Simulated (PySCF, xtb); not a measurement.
trimethylarsine cation (C3H9As), SMILES C[As](C)C (connectivity only; charge and spin as stated), charge +1, multiplicity 2.

The structure is a stationary point at PBE0-D3(BJ)/def2-SVP. The multiplicity is an assumed one; no other spin state was optimised.

Method: PySCF 2.14.0 with C-PCM-B3LYP/def2-SVP.

The values are the electrostatic part of the solvation free energy, E(continuum) − E(gas) at the gas-phase geometry, in a cavity of scaled van der Waals radii (PySCF's table); cavitation and dispersion terms are not included.

| solvent | ε | ΔG(elec) (kcal/mol) |
|---|---|---|
| water | 78.36 | -57.2 |
| toluene | 2.37 | -33.4 |
| tetrahydrofuran | 7.43 | -50.0 |

For comparison, GFN2-xTB/ALPB(water) (xtb, at the GFN2-xTB geometry, all terms of that model) gives -52.8 kcal/mol.
